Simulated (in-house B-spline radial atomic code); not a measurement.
RPA and G0W0 for Lv+, [Rn] 5f14 6d10 7s2 7p3, highest spin, as one setting changes: the share of exact exchange in the PBE hybrid start. A dash marks a level of low quasi-particle weight. Computed with an all-electron radial atomic-structure program (B-spline basis): all electrons, scalar-relativistic (spin-free one-electron X2C), finite nucleus, each spin shell either full or empty, empty states to l = 9 with an (l + 1/2)⁻⁴ tail; G0W0 by contour deformation at full frequency.

The configuration is carried over from the isoelectronic series.

Without the two-electron picture change, the correlation of inner shells comes somewhat too large for so heavy an element.

Spin-orbit coupling, left out, splits p levels strongly here.

| share of exact exchange in the PBE hybrid start | mean-field level (eV) | G0W0 level (eV) | RPA correlation (Eh) |
| --- | --- | --- | --- |
| 0 | -12.944 | 7p up -17.070 | -11.36 |
| 0.1 | -13.390 | 7p up -17.118 | -11.293 |
| 0.2 | -13.840 | 7p up -17.151 | -11.228 |
| 0.3 | -14.292 | 7p up -17.175 | -11.163 |
| 0.4 | ? | ? | ? |
| 0.5 | -15.207 | 7p up -17.202 | -11.04 |
| 0.6 | -15.669 | 7p up -17.209 | -10.98 |
| 0.7 | -16.133 | 7p up -17.212 | -10.921 |
| 0.8 | -16.600 | 7p up -17.213 | -10.863 |
| 0.9 | ? | ? | ? |
| 1 | -17.541 | 7p up -17.207 | -10.752 |

Problem. What belongs in the row for 0.9?

Solution. mean-field level (eV): -17.070; G0W0 level (eV): 7p up -17.211; RPA correlation (Eh): -10.807.

Problem. What belongs in the row for 0.4?

Solution. mean-field level (eV): -14.748; G0W0 level (eV): 7p up -17.192; RPA correlation (Eh): -11.101.

Problem. At what share of exact exchange does G0W0 leave the highest level unchanged?

Solution. Near 0.93, where the shift changes sign (-0.141 eV at 0.9, +0.334 eV at 1).

Run times: 9 timed runs behind this needed 28 to 30 s of wall time each (median 28 s), on one thread (processor not recorded).
